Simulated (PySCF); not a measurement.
PySCF job for Ga(H)3(OH2) (GaH5O), SMILES O.[GaH3] (of its parts, which are bonded in the computed structure), neutral, multiplicity 1, TDDFT-ωB97X/def2-SVPD. Geometry: B3LYP-D3(BJ)/def2-TZVP.

```python
import numpy as np
from pyscf import gto, scf, dft, tdscf

mol = gto.M(
    atom='''
    Ga   -0.51140585   -0.00613197    0.00000000
    H    -0.57319757   -0.81606127    1.35602969
    H    -0.57319757   -0.81606127   -1.35602970
    H    -0.85661584    1.52607135   -0.00000000
    O     1.71637549    0.12137258   -0.00000000
    H     2.06279419   -0.33741922    0.77521594
    H     2.06279419   -0.33741922   -0.77521594
    ''',
    basis='def2-SVPD',
    charge=0,
    spin=0,
    symmetry=True,
    max_memory=1600,
    verbose=4,
)
mf = dft.RKS(mol, xc='wb97x').density_fit(auxbasis='def2-universal-jkfit')
mf.grids.level = 3
mf.conv_tol = 1e-9
mf.max_cycle = 100
mf.kernel()
mf.grids = dft.Grids(mol).set(level=1).build(with_non0tab=True)  # coarser grid for the response kernel
td = tdscf.TDDFT(mf)
td.singlet = True
td.nstates = 10
td.conv_tol = 1e-4
td.kernel(x0=td.get_init_guess(mf, 15))
td.analyze()
tt = tdscf.TDA(mf)
tt.singlet = False
tt.nstates = 4
tt.conv_tol = 1e-4
tt.kernel(x0=tt.get_init_guess(mf, 9))
tt.analyze(verbose=3)
```

Output:

```
PySCF version 2.14.0

[INPUT] verbose = 4
[INPUT] num. atoms = 7
[INPUT] num. electrons = 44
[INPUT] charge = 0
[INPUT] spin (= nelec alpha-beta = 2S) = 0
[INPUT] symmetry True subgroup None
[INPUT] Mole.unit = angstrom
[INPUT] Symbol           X                Y                Z      unit          X                Y                Z       unit  Magmom
[INPUT]  1 Ga    -0.511405850000  -0.006131970000   0.000000000000 AA   -0.966416995000  -0.011587743904   0.000000000000 Bohr   0.0
[INPUT]  2 H     -0.573197570000  -0.816061270000   1.356029690000 AA   -1.083186422566  -1.542132301165   2.562524730879 Bohr   0.0
[INPUT]  3 H     -0.573197570000  -0.816061270000  -1.356029700000 AA   -1.083186422566  -1.542132301165  -2.562524749776 Bohr   0.0
[INPUT]  4 H     -0.856615840000   1.526071350000   0.000000000000 AA   -1.618769331564   2.883856898045   0.000000000000 Bohr   0.0
[INPUT]  5 O      1.716375490000   0.121372580000   0.000000000000 AA    3.243479603016   0.229360935232   0.000000000000 Bohr   0.0
[INPUT]  6 H      2.062794190000  -0.337419220000   0.775215940000 AA    3.898116070444  -0.637629914964   1.464945813997 Bohr   0.0
[INPUT]  7 H      2.062794190000  -0.337419220000  -0.775215940000 AA    3.898116070444  -0.637629914964  -1.464945813997 Bohr   0.0

nuclear repulsion = 117.26228804011
point group symmetry = Cs
symmetry origin: [-1.28844983e-09 -2.57689925e-09 -4.29483207e-10]
symmetry axis x: [1.00000000e+00 6.99001866e-10 1.56198402e-10]
symmetry axis y: [ 6.99001865e-10 -1.00000000e+00  9.35820801e-09]
symmetry axis z: [-1.56198409e-10  9.35820804e-09  1.00000000e+00]
num. orbitals of irrep A' = 64
num. orbitals of irrep A" = 37
number of shells = 43
number of NR pGTOs = 163
number of NR cGTOs = 101
basis = def2-SVPD
ecp = {}


[settings echo left out]
init E= -2002.02410397839
HOMO (A") = -0.330674073881307  LUMO (A') = -0.0133422432389074  gap/eV = 8.63504
cycle= 1 E= -2002.73793511936  delta_E= -0.714  |g|= 0.612  |ddm|= 2.29
HOMO (A') = -0.368033410000737  LUMO (A') = 0.0400560476560212  gap/eV = 11.10468
cycle= 2 E= -2002.74838407813  delta_E= -0.0104  |g|= 0.61  |ddm|= 0.864
HOMO (A') = -0.370891963688286  LUMO (A') = 0.0354372349460843  gap/eV = 11.05678
cycle= 3 E= -2002.79926100998  delta_E= -0.0509  |g|= 0.04  |ddm|= 0.437
HOMO (A') = -0.375301377359234  LUMO (A') = 0.0404950047300381  gap/eV = 11.31440
cycle= 4 E= -2002.79961924667  delta_E= -0.000358  |g|= 0.00777  |ddm|= 0.0594
HOMO (A') = -0.375591809015102  LUMO (A') = 0.0405507354443624  gap/eV = 11.32382
cycle= 5 E= -2002.79963962486  delta_E= -2.04e-05  |g|= 0.00448  |ddm|= 0.0196
HOMO (A') = -0.375451617649902  LUMO (A') = 0.0406688888541584  gap/eV = 11.32322
cycle= 6 E= -2002.79964265474  delta_E= -3.03e-06  |g|= 0.00105  |ddm|= 0.00587
HOMO (A') = -0.375427410001284  LUMO (A') = 0.0406393243034433  gap/eV = 11.32175
cycle= 7 E= -2002.79964294022  delta_E= -2.85e-07  |g|= 0.000103  |ddm|= 0.00196
HOMO (A') = -0.375416488566658  LUMO (A') = 0.0406440973997224  gap/eV = 11.32159
cycle= 8 E= -2002.7996429473  delta_E= -7.08e-09  |g|= 2.04e-05  |ddm|= 0.00037
HOMO (A') = -0.375421276855266  LUMO (A') = 0.0406429932165246  gap/eV = 11.32169
cycle= 9 E= -2002.79964294763  delta_E= -3.3e-10  |g|= 4.3e-06  |ddm|= 8.45e-05
HOMO (A') = -0.375420646680759  LUMO (A') = 0.0406432831175088  gap/eV = 11.32168
Extra cycle  E= -2002.79964294765  delta_E= -2.55e-11  |g|= 2.05e-06  |ddm|= 1.59e-05
converged SCF energy = -2002.79964294765
tot grids = 24960


******** <class 'pyscf.tdscf.rks.TDDFT'> for <class 'pyscf.df.df_jk.DFSymAdaptedRKS'> ********
nstates = 10 singlet
deg_eia_thresh = 1.000e-03
wfnsym = None
conv_tol = 0.0001
eigh lindep = 1e-12
eigh level_shift = 0
eigh max_cycle = 100


Excitation energies (eV)
[6.34969753 6.39110651 7.76211695 7.78090534 8.30138963 8.64232261
 8.85431017 9.01735615 9.07244053 9.18374018]

** Singlet excitation energies and oscillator strengths **
Excited State   1:   A'      6.34970 eV    195.26 nm  f=0.0074
      22 -> 23        0.60829
      22 -> 24        0.26789
      22 -> 25       -0.19140
Excited State   2:   A"      6.39111 eV    193.99 nm  f=0.0132
      21 -> 23        0.62993
      21 -> 24        0.23754
      21 -> 25       -0.16877
Excited State   3:   A'      7.76212 eV    159.73 nm  f=0.1831
      22 -> 23       -0.26636
      22 -> 24        0.61626
      22 -> 32       -0.10845
Excited State   4:   A"      7.78091 eV    159.34 nm  f=0.1812
      21 -> 23        0.23929
      21 -> 24       -0.62189
      21 -> 31        0.11339
Excited State   5:   A"      8.30139 eV    149.35 nm  f=0.0025
      21 -> 27        0.47644
      22 -> 26        0.32279
      22 -> 28        0.36290
Excited State   6:   A'      8.64232 eV    143.46 nm  f=0.1094
      19 -> 23       -0.14043
      20 -> 23       -0.34529
      22 -> 23        0.12854
      22 -> 25        0.51036
      22 -> 27        0.15659
Excited State   7:  ???      8.85431 eV    140.03 nm  f=0.0082
      21 -> 23        0.14146
      21 -> 25        0.55493
      21 -> 27       -0.29688
      21 -> 34        0.12176
      22 -> 26        0.16962
      22 -> 28        0.10720
Excited State   8:  ???      9.01736 eV    137.50 nm  f=0.0791
      19 -> 23        0.17929
      20 -> 23        0.48931
      21 -> 26        0.28657
      21 -> 28        0.11861
      22 -> 23        0.11108
      22 -> 25        0.27194
Excited State   9:   A'      9.07244 eV    136.66 nm  f=0.0883
      20 -> 23        0.12899
      21 -> 26       -0.31167
      22 -> 27        0.58838
      22 -> 29       -0.10378
Excited State  10:  ???      9.18374 eV    135.00 nm  f=0.5940
      21 -> 25       -0.33746
      21 -> 27       -0.38689
      22 -> 26        0.39355
      22 -> 28        0.23093

** Transition electric dipole moments (AU) **
state          X           Y           Z        Dip. S.      Osc.
  1        -0.1349      0.1708      0.0000      0.0473      0.0074
  2         0.0000     -0.0000      0.2905      0.0844      0.0132
  3         0.2450     -0.9503      0.0000      0.9630      0.1831
  4         0.0000     -0.0000      0.9750      0.9505      0.1812
  5         0.0000     -0.0000     -0.1118      0.0125      0.0025
  6        -0.5467     -0.4668      0.0000      0.5168      0.1094
  7        -0.0000      0.0000     -0.1939      0.0376      0.0082
  8         0.5055      0.3205     -0.0000      0.3582      0.0791
  9         0.1754      0.6053     -0.0000      0.3972      0.0883
 10         0.0000      0.0000      1.6248      2.6401      0.5940

** Transition velocity dipole moments (imaginary part, AU) **
state          X           Y           Z        Dip. S.      Osc.
  1        -0.0327      0.0392     -0.0000      0.0026      0.0074
  2         0.0000      0.0000      0.0680      0.0046      0.0131
  3         0.0707     -0.2728      0.0000      0.0794      0.1857
  4         0.0000      0.0000      0.2808      0.0789      0.1839
  5        -0.0000     -0.0000     -0.0336      0.0011      0.0025
  6        -0.1767     -0.1512      0.0000      0.0541      0.1135
  7        -0.0000     -0.0000     -0.0645      0.0042      0.0085
  8         0.1692      0.1079      0.0000      0.0403      0.0810
  9         0.0606      0.2012     -0.0000      0.0441      0.0883
 10         0.0000      0.0000      0.5451      0.2971      0.5870

** Transition magnetic dipole moments (imaginary part, AU) **
state          X           Y           Z
  1        -0.0000      0.0000      1.4114
  2         0.1701     -1.4391      0.0000
  3         0.0000      0.0000     -0.1316
  4        -0.1523     -0.0931      0.0000
  5        -1.6890     -0.2020     -0.0000
  6         0.0000     -0.0000      0.0091
  7         0.0907     -0.0281     -0.0000
  8         0.0000      0.0000     -0.0841
  9         0.0000      0.0000      0.2177
 10        -0.0021     -0.9137      0.0000


******** <class 'pyscf.tdscf.rks.TDA'> for <class 'pyscf.df.df_jk.DFSymAdaptedRKS'> ********
nstates = 4 triplet
deg_eia_thresh = 1.000e-03
wfnsym = None
conv_tol = 0.0001
eigh lindep = 1e-12
eigh level_shift = 0
eigh max_cycle = 100


Excitation energies (eV)
[6.04861234 6.11278026 7.54318949 7.61376607]

** Triplet excitation energies and oscillator strengths **
Excited State   1:   A'      6.04861 eV    204.98 nm  f=0.0000
Excited State   2:   A"      6.11278 eV    202.83 nm  f=0.0000
Excited State   3:   A'      7.54319 eV    164.37 nm  f=0.0000
Excited State   4:   A"      7.61377 eV    162.84 nm  f=0.0000
```

The run converged.
